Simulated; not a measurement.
Z-matrix (Å, degrees):
```
C
Si 1 1.866
H 1 1.093 2 109.9
H 1 1.092 2 110.5 3 119.0
H 1 1.092 2 112.1 3 -119.5
C 2 1.904 1 110.8 3 -171.1
H 2 1.488 1 110.4 3 -52.5
H 2 1.486 1 111.9 3 69.3
S 6 1.790 2 113.8 1 -58.2
F 6 1.394 2 109.3 1 67.5
H 6 1.095 2 110.4 1 -174.8
H 9 1.343 6 97.6 2 45.6
```

Total charge 0; spin multiplicity 1.

(1) List the CAM-B3LYP/def2-TZVPP orbital energies in eV (the Gaussian-basis code of the program). (Estimate.)

Answers

(1) The calculation gave: Occupied: -2420.17, -1801.02, -673.39, -281.48, -278.67, -218.19, -162.79, -162.69, -162.55, -145.62, -100.95, -100.94, -100.92, -34.86, -23.79, -21.65, -19.81, -16.62, -15.93, -14.75, -14.19, -13.52, -13.15, -12.29, -11.63, -11.10, -10.78, -9.98, -8.78. Lowest empty: 1.22, 1.34, 2.27, 2.38, 2.57, 2.94, 3.34, 3.64.
